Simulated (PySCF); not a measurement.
PySCF input for SeF₄, SMILES F[Se](F)(F)F, PBE/def2-TZVP. The structure is a stationary point at TPSSh-D3(BJ)/def2-SVP. The isomer is the one that the SMILES or the coordinates give; other isomers of the formula were not compared.

```python
import numpy as np
from pyscf import gto, scf, dft, lo
from pyscf.data import radii
from pyscf.prop.polarizability import rks as pol

mol = gto.M(
    atom='''
    Se   -0.00000000   -0.00000000   -0.32647046
    F    -0.00000001    1.78220142   -0.16270546
    F     1.32413119    0.00000001    0.77937188
    F     0.00000000   -1.78220142   -0.16270545
    F    -1.32413118   -0.00000000    0.77937188
    ''',
    basis='def2-TZVP',
    charge=0,
    spin=0,
    symmetry=True,
    max_memory=1600,
    verbose=4,
)
mf = dft.RKS(mol, xc='pbe').density_fit(auxbasis='def2-universal-jkfit')
mf.grids.level = 3
mf.conv_tol = 1e-10
mf.max_cycle = 100
mf.kernel()
mf.analyze()

# [left out here: the lines that compute and print the populations, bond orders and multipoles]
```

Program output:

```
PySCF version 2.14.0

[INPUT] verbose = 4
[INPUT] num. atoms = 5
[INPUT] num. electrons = 70
[INPUT] charge = 0
[INPUT] spin (= nelec alpha-beta = 2S) = 0
[INPUT] symmetry True subgroup None
[INPUT] Mole.unit = angstrom
[INPUT] Symbol           X                Y                Z      unit          X                Y                Z       unit  Magmom
[INPUT]  1 Se     0.000000000000   0.000000000000  -0.326470460000 AA    0.000000000000   0.000000000000  -0.616939757161 Bohr   0.0
[INPUT]  2 F     -0.000000010000   1.782201420000  -0.162705460000 AA   -0.000000018897   3.367872582611  -0.307468758371 Bohr   0.0
[INPUT]  3 F      1.324131190000   0.000000010000   0.779371880000 AA    2.502245302094   0.000000018897   1.472799402387 Bohr   0.0
[INPUT]  4 F      0.000000000000  -1.782201420000  -0.162705450000 AA    0.000000000000  -3.367872582611  -0.307468739474 Bohr   0.0
[INPUT]  5 F     -1.324131180000   0.000000000000   0.779371880000 AA   -2.502245283197   0.000000000000   1.472799402387 Bohr   0.0

nuclear repulsion = 467.977588215677
point group symmetry = C2v
symmetry origin: [-5.07530526e-17  2.42964790e-09  2.69960866e-10]
symmetry axis x: [1.00000000e+00 1.60961514e-09 5.13054530e-09]
symmetry axis y: [-1.60961513e-09  1.00000000e+00 -2.14186023e-09]
symmetry axis z: [-5.13054530e-09  2.14186016e-09  1.00000000e+00]
num. orbitals of irrep A1 = 63
num. orbitals of irrep A2 = 25
num. orbitals of irrep B1 = 42
num. orbitals of irrep B2 = 42
number of shells = 60
number of NR pGTOs = 287
number of NR cGTOs = 172
basis = def2-TZVP
ecp = {}


[settings echo left out]
init E= -2800.02170433598
HOMO (A1) = -0.335075832707588  LUMO (B1) = -0.0956498500007257  gap/eV = 6.51511
cycle= 1 E= -2800.08405112454  delta_E= -0.0623  |g|= 1.36  |ddm|= 2.32
HOMO (A1) = -0.218800088267228  LUMO (B1) = -0.164265463286775  gap/eV = 1.48396
cycle= 2 E= -2798.26678404273  delta_E= 1.82  |g|= 3.59  |ddm|= 2.66
HOMO (A1) = -0.332593190754835  LUMO (B1) = -0.126969954272326  gap/eV = 5.59529
cycle= 3 E= -2800.32406358657  delta_E= -2.06  |g|= 0.53  |ddm|= 1.99
HOMO (A1) = -0.30957047784679  LUMO (B1) = -0.138073644771509  gap/eV = 4.66667
cycle= 4 E= -2800.35661339625  delta_E= -0.0325  |g|= 0.286  |ddm|= 0.382
HOMO (A1) = -0.320523359134196  LUMO (B1) = -0.142046770318437  gap/eV = 4.85660
cycle= 5 E= -2800.36844423801  delta_E= -0.0118  |g|= 0.0576  |ddm|= 0.154
HOMO (A1) = -0.320870176375403  LUMO (B1) = -0.140861270646589  gap/eV = 4.89829
cycle= 6 E= -2800.36900976016  delta_E= -0.000566  |g|= 0.013  |ddm|= 0.0371
HOMO (A1) = -0.320444671892089  LUMO (B1) = -0.13948692675698  gap/eV = 4.92411
cycle= 7 E= -2800.36904110568  delta_E= -3.13e-05  |g|= 0.00219  |ddm|= 0.0112
HOMO (A1) = -0.32079332598714  LUMO (B1) = -0.139737377188055  gap/eV = 4.92678
cycle= 8 E= -2800.36904184519  delta_E= -7.4e-07  |g|= 0.000532  |ddm|= 0.00208
HOMO (A1) = -0.320767636954329  LUMO (B1) = -0.139731985231947  gap/eV = 4.92623
cycle= 9 E= -2800.36904189876  delta_E= -5.36e-08  |g|= 3.78e-05  |ddm|= 0.000306
HOMO (A1) = -0.320764754754786  LUMO (B1) = -0.139729331798826  gap/eV = 4.92622
cycle= 10 E= -2800.36904189901  delta_E= -2.48e-10  |g|= 9.42e-06  |ddm|= 3.59e-05
HOMO (A1) = -0.320765139513827  LUMO (B1) = -0.139729518830229  gap/eV = 4.92623
cycle= 11 E= -2800.36904189903  delta_E= -1.41e-11  |g|= 1.27e-06  |ddm|= 6.04e-06
HOMO (A1) = -0.320765214355679  LUMO (B1) = -0.139729565590549  gap/eV = 4.92623
Extra cycle  E= -2800.36904189903  delta_E= -4.09e-12  |g|= 2.41e-06  |ddm|= 2.73e-06
converged SCF energy = -2800.36904189903
**** SCF Summaries ****
Total Energy =                       -2800.369041899030890
Nuclear Repulsion Energy =             467.977588215677201
One-electron Energy =                -4829.722841591528777
Two-electron Energy =                 1561.376211476820572
Two-electron Coulomb Energy =         1689.659043212780261
DFT Exchange-Correlation Energy =     -128.282831735959633
HOMO-LUMO gap [eV] =                     4.926230921929076
Wave-function symmetry = A1
occupancy for each irrep:     A1   A2   B1   B2
                              16    3    8    8
**** MO energy ****
MO #1 (A1 #1), energy= -452.317247897056 occ= 2
MO #2 (A1 #2), energy= -57.6170165869146 occ= 2
MO #3 (B1 #1), energy= -51.7667450193668 occ= 2
MO #4 (B2 #1), energy= -51.7659528252957 occ= 2
MO #5 (A1 #3), energy= -51.7646120474037 occ= 2
MO #6 (B1 #2), energy= -24.3135109911285 occ= 2
MO #7 (A1 #4), energy= -24.3135045195311 occ= 2
MO #8 (B2 #2), energy= -24.2614474850733 occ= 2
MO #9 (A1 #5), energy= -24.2614395676346 occ= 2
MO #10 (A1 #6), energy= -7.74927323854496 occ= 2
MO #11 (B1 #3), energy= -5.73851800243675 occ= 2
MO #12 (B2 #3), energy= -5.73669855953435 occ= 2
MO #13 (A1 #7), energy= -5.73157404589453 occ= 2
MO #14 (A1 #8), energy= -2.17669533683509 occ= 2
MO #15 (A2 #1), energy= -2.17580244989304 occ= 2
MO #16 (B1 #4), energy= -2.17339473384589 occ= 2
MO #17 (B2 #4), energy= -2.17086237274504 occ= 2
[...]
MO #154 (A2 #23), energy= 8.10895209317341 occ= 0
MO #155 (A1 #57), energy= 8.12932966492647 occ= 0
MO #156 (B1 #38), energy= 8.12941341246262 occ= 0
MO #157 (A2 #24), energy= 8.16780227320283 occ= 0
MO #158 (B2 #39), energy= 8.18655065483291 occ= 0
MO #159 (B1 #39), energy= 8.21289556205711 occ= 0
MO #160 (A1 #58), energy= 8.29993847038266 occ= 0
MO #161 (B1 #40), energy= 8.34929137620573 occ= 0
MO #162 (A1 #59), energy= 8.4030614876331 occ= 0
MO #163 (B2 #40), energy= 8.4238470763623 occ= 0
MO #164 (A2 #25), energy= 8.44727992278781 occ= 0
MO #165 (A1 #60), energy= 8.65580443856833 occ= 0
MO #166 (B1 #41), energy= 8.69422154506336 occ= 0
MO #167 (B2 #41), energy= 8.74567265531076 occ= 0
MO #168 (A1 #61), energy= 8.77217637155736 occ= 0
MO #169 (A1 #62), energy= 56.0848350980066 occ= 0
MO #170 (B1 #42), energy= 56.3054906100528 occ= 0
MO #171 (B2 #42), energy= 56.3843720539035 occ= 0
MO #172 (A1 #63), energy= 56.4334925080728 occ= 0
 ** Mulliken pop on meta-lowdin orthogonal AOs  **
 ** Mulliken pop  **
pop of  0 Se 1s           1.99997
pop of  0 Se 2s           1.99959
pop of  0 Se 3s           1.99864
pop of  0 Se 4s           1.76993
pop of  0 Se 5s           0.01200
pop of  0 Se 6s           0.00147
pop of  0 Se 2px          1.99998
pop of  0 Se 2py          1.99998
pop of  0 Se 2pz          1.99998
pop of  0 Se 3px          1.99971
pop of  0 Se 3py          1.99972
pop of  0 Se 3pz          1.99975
pop of  0 Se 4px          0.62987
pop of  0 Se 4py          0.67844
pop of  0 Se 4pz          0.98496
pop of  0 Se 5px          0.02040
pop of  0 Se 5py          0.02488
pop of  0 Se 5pz          0.01764
pop of  0 Se 6px          0.00367
pop of  0 Se 6py          0.00244
pop of  0 Se 6pz          0.00164
pop of  0 Se 3dxy         1.99987
pop of  0 Se 3dyz         1.99987
pop of  0 Se 3dz^2        1.99987
pop of  0 Se 3dxz         1.99984
pop of  0 Se 3dx2-y2      1.99990
pop of  0 Se 4dxy         0.02136
pop of  0 Se 4dyz         0.02032
pop of  0 Se 4dz^2        0.01981
pop of  0 Se 4dxz         0.00851
pop of  0 Se 4dx2-y2      0.01839
pop of  0 Se 5dxy         0.00047
pop of  0 Se 5dyz         0.00027
pop of  0 Se 5dz^2        0.00105
pop of  0 Se 5dxz         0.00154
pop of  0 Se 5dx2-y2      0.00493
pop of  0 Se 6dxy         0.00008
pop of  0 Se 6dyz         0.00007
pop of  0 Se 6dz^2        0.00008
pop of  0 Se 6dxz         0.00020
pop of  0 Se 6dx2-y2      0.00017
pop of  0 Se 4f-3         0.00228
pop of  0 Se 4f-2         0.00158
pop of  0 Se 4f-1         0.00109
pop of  0 Se 4f+0         0.00187
pop of  0 Se 4f+1         0.00206
pop of  0 Se 4f+2         0.00330
pop of  0 Se 4f+3         0.00323
pop of  1 F 1s            1.99995
pop of  1 F 2s            1.92888
pop of  1 F 3s            0.00454
pop of  1 F 4s            0.00071
pop of  1 F 5s            0.00006
pop of  1 F 2px           1.91256
pop of  1 F 2py           1.67184
pop of  1 F 2pz           1.94325
pop of  1 F 3px           0.00225
pop of  1 F 3py           0.00104
pop of  1 F 3pz           0.00301
pop of  1 F 4px           0.00012
pop of  1 F 4py           0.00095
pop of  1 F 4pz           0.00011
pop of  1 F 3dxy          0.00146
pop of  1 F 3dyz          0.00148
pop of  1 F 3dz^2         0.00090
pop of  1 F 3dxz          0.00005
pop of  1 F 3dx2-y2       0.00259
pop of  1 F 4dxy          0.00026
pop of  1 F 4dyz          0.00026
pop of  1 F 4dz^2         0.00018
pop of  1 F 4dxz          0.00001
pop of  1 F 4dx2-y2       0.00050
pop of  1 F 4f-3          0.00008
pop of  1 F 4f-2          0.00000
pop of  1 F 4f-1          0.00005
pop of  1 F 4f+0          0.00002
pop of  1 F 4f+1          0.00000
pop of  1 F 4f+2          0.00003
pop of  1 F 4f+3          0.00005
pop of  2 F 1s            1.99995
pop of  2 F 2s            1.91772
pop of  2 F 3s            0.00455
pop of  2 F 4s            0.00082
pop of  2 F 5s            0.00005
pop of  2 F 2px           1.72724
pop of  2 F 2py           1.95182
pop of  2 F 2pz           1.77552
pop of  2 F 3px           0.00128
pop of  2 F 3py           0.00221
pop of  2 F 3pz           0.00138
pop of  2 F 4px           0.00059
pop of  2 F 4py           0.00016
pop of  2 F 4pz           0.00044
pop of  2 F 3dxy          0.00115
pop of  2 F 3dyz          0.00085
pop of  2 F 3dz^2         0.00159
pop of  2 F 3dxz          0.00338
pop of  2 F 3dx2-y2       0.00183
pop of  2 F 4dxy          0.00021
pop of  2 F 4dyz          0.00015
pop of  2 F 4dz^2         0.00026
pop of  2 F 4dxz          0.00062
pop of  2 F 4dx2-y2       0.00033
pop of  2 F 4f-3          0.00003
pop of  2 F 4f-2          0.00005
pop of  2 F 4f-1          0.00001
pop of  2 F 4f+0          0.00004
pop of  2 F 4f+1          0.00009
pop of  2 F 4f+2          0.00011
pop of  2 F 4f+3          0.00005
pop of  3 F 1s            1.99995
pop of  3 F 2s            1.92888
pop of  3 F 3s            0.00454
pop of  3 F 4s            0.00071
pop of  3 F 5s            0.00006
pop of  3 F 2px           1.91256
pop of  3 F 2py           1.67184
pop of  3 F 2pz           1.94325
pop of  3 F 3px           0.00225
pop of  3 F 3py           0.00104
pop of  3 F 3pz           0.00301
pop of  3 F 4px           0.00012
pop of  3 F 4py           0.00095
pop of  3 F 4pz           0.00011
pop of  3 F 3dxy          0.00146
pop of  3 F 3dyz          0.00148
pop of  3 F 3dz^2         0.00090
pop of  3 F 3dxz          0.00005
pop of  3 F 3dx2-y2       0.00259
pop of  3 F 4dxy          0.00026
pop of  3 F 4dyz          0.00026
pop of  3 F 4dz^2         0.00018
pop of  3 F 4dxz          0.00001
pop of  3 F 4dx2-y2       0.00050
pop of  3 F 4f-3          0.00008
pop of  3 F 4f-2          0.00000
pop of  3 F 4f-1          0.00005
pop of  3 F 4f+0          0.00002
pop of  3 F 4f+1          0.00000
pop of  3 F 4f+2          0.00003
pop of  3 F 4f+3          0.00005
pop of  4 F 1s            1.99995
pop of  4 F 2s            1.91772
pop of  4 F 3s            0.00455
pop of  4 F 4s            0.00082
pop of  4 F 5s            0.00005
pop of  4 F 2px           1.72724
pop of  4 F 2py           1.95182
pop of  4 F 2pz           1.77552
pop of  4 F 3px           0.00128
pop of  4 F 3py           0.00221
pop of  4 F 3pz           0.00138
pop of  4 F 4px           0.00059
pop of  4 F 4py           0.00016
pop of  4 F 4pz           0.00044
pop of  4 F 3dxy          0.00115
pop of  4 F 3dyz          0.00085
pop of  4 F 3dz^2         0.00159
pop of  4 F 3dxz          0.00338
pop of  4 F 3dx2-y2       0.00183
pop of  4 F 4dxy          0.00021
pop of  4 F 4dyz          0.00015
pop of  4 F 4dz^2         0.00026
pop of  4 F 4dxz          0.00062
pop of  4 F 4dx2-y2       0.00033
pop of  4 F 4f-3          0.00003
pop of  4 F 4f-2          0.00005
pop of  4 F 4f-1          0.00001
pop of  4 F 4f+0          0.00004
pop of  4 F 4f+1          0.00009
pop of  4 F 4f+2          0.00011
pop of  4 F 4f+3          0.00005
 [note: PySCF takes these on meta-Lowdin orbitals]
 ** Mulliken atomic charges  **
charge of    0Se =      1.74335
charge of    1F =     -0.47719
charge of    2F =     -0.39449
charge of    3F =     -0.47719
charge of    4F =     -0.39449
Dipole moment(X, Y, Z, Debye):  0.00000, -0.00000, -1.78090
Mulliken charges [ 0.9897 -0.2967 -0.1982 -0.2967 -0.1982] spin [0. 0. 0. 0. 0.]
lowdin charges [ 0.6555 -0.2212 -0.1066 -0.2212 -0.1066] spin [0. 0. 0. 0. 0.]
meta_lowdin charges [ 1.7434 -0.4772 -0.3945 -0.4772 -0.3945] spin [0. 0. 0. 0. 0.]
IAO charges [ 1.8452 -0.5051 -0.4175 -0.5051 -0.4175] spin [0. 0. 0. 0. 0.]
bond order Se1-F2: Mayer 0.942, Wiberg (Lowdin) 1.438
bond order Se1-F3: Mayer 1.051, Wiberg (Lowdin) 1.528
bond order Se1-F4: Mayer 0.942, Wiberg (Lowdin) 1.438
bond order Se1-F5: Mayer 1.051, Wiberg (Lowdin) 1.528
dipole / D [ 0.     -0.     -1.7809] traceless quadrupole (Buckingham) / D A [[ 2.367   0.     -0.    ]
 [ 0.     -7.1515  0.    ]
 [-0.      0.      4.7845]]
ESP charges [ 0.8149 -0.2792 -0.1283 -0.2792 -0.1283]
Isotropic polarizability 30.6701764475
Polarizability anisotropy 11.3243051197
```

The run converged.
